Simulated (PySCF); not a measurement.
Compound: C₆H₉FO₂.
Geometry (PBE0-D3(BJ)/def2-SVP, Å), atoms numbered from 1 in this order:
```xyz
18
C6H9FO2 angstrom
C      2.5450   -0.6554   -0.0640
O      1.6767    0.4237   -0.2676
C      0.3855    0.0772   -0.6855
C     -0.2871    1.3222   -1.1839
C     -1.5505    1.6364   -0.8772
O     -2.3893    0.8636   -0.1571
C     -1.9423   -0.4552    0.0544
C     -0.4712   -0.5152    0.4241
F     -0.1556   -1.8407    0.6416
H      2.5916   -1.3134   -0.9538
H      3.5458   -0.2390    0.1166
H      2.2573   -1.2781    0.8008
H      0.4504   -0.6887   -1.4912
H      0.3162    2.0153   -1.7721
H     -2.0270    2.5693   -1.1875
H     -2.5523   -0.8843    0.8603
H     -2.1021   -1.0564   -0.8607
H     -0.2784    0.0494    1.3526
```

Linear response at wB97X-D/def2-SVPD (PySCF, frozen core in the response, non-relativistic).

Static isotropic polarisability: 78.14 au (11.58 Å³), principal values 63.4, 77.6, 93.5 au.

What is the polarisability at 1064 nm and at the sodium D line?

78.71 au at 1064 nm (+0.7 %), 80.06 au at 589.3 nm (+2.5 %). The rise at 589.3 nm is 3.37 times that at 1064 nm; a pure ω² law gives 3.26. The lowest singlet lies at 189 nm, shorter than both wavelengths.

What is the isotropic C6 coefficient between two such molecules, C6 = (3/π)∫α(iω)² dω?

2808 au (Eh·bohr⁶) by a ten-point quadrature over imaginary frequencies, which is 1680 eV·Å⁶ or 162 J·nm⁶/mol.

Which effective excitation energy ω̄ makes London's formula C6 = (3/4)α²ω̄ exact here?

ω̄ = 4·C6/(3α²) = 0.613 Eh = 16.7 eV. A one-pole form α(ω) = α/(1 − ω²/ω̄²) fitted to the 1064 nm value gives 13.7 eV. London's choice of the ionisation energy (8.87 eV, ΔSCF at the same level) gives C6 = 1490 au, 47 % too low.

What three-body coefficient follows from the one-pole estimate C9 = (3/4)·α·C6?

165000 au. This is an estimate from the two numbers above, not a computed integral.

The lowest 10 singlets have (eV, f): 6.55, 0.182; 6.70, 0.030; 7.47, 0.044; 7.59, 0.005; 7.71, 0.004; 7.84, 0.011; 8.04, 0.024; 8.24, 0.021; 8.32, 0.009; 8.49, 0.028. What share of the static polarisability do they carry in the sum over states α = Σ f/ω²?

5.35 au, 6.8 % of α; the largest term, 3.15 au, is that of the state at 6.55 eV. Their oscillator strengths add up to 0.36. Higher states carry the rest.

What n − 1 at the D line would an ideal gas of it have at 273.15 K and 1 atm (2.6868 × 10¹⁹ cm⁻³), by n − 1 = 2π·N·α′?

20.03 × 10⁻⁴, a formal value whether or not that pressure can be reached.

How many electrons N does the Slater–Kirkwood formula C6 = (3/4)·√N·α^(3/2) need to give this C6?

N = (4·C6/3)²/α³ = 29.4; the species has 70 electrons in all.

How anisotropic is the static polarisability, by Δα² = ½[(α1 − α2)² + (α2 − α3)² + (α3 − α1)²]?

Δα = 26.0 au, or 0.33 of the isotropic value.

What molar refraction at the D line follows from R = (4π/3)·N_A·α′, with α′ the polarisability volume?

α′ = 11.86 Å³ gives R = 29.93 cm³/mol, for isolated, non-vibrating species.

On one thread of an Intel Xeon at 2.50 GHz (shared host), this took 12 min and 1.2 GiB of memory at its peak. This is the whole response run at wB97X-D/def2-SVPD, SCF included.

One conformer stands for the species.

Note: wB97X-D ran without an empirical dispersion term, which enters the total energy and its gradient alone.
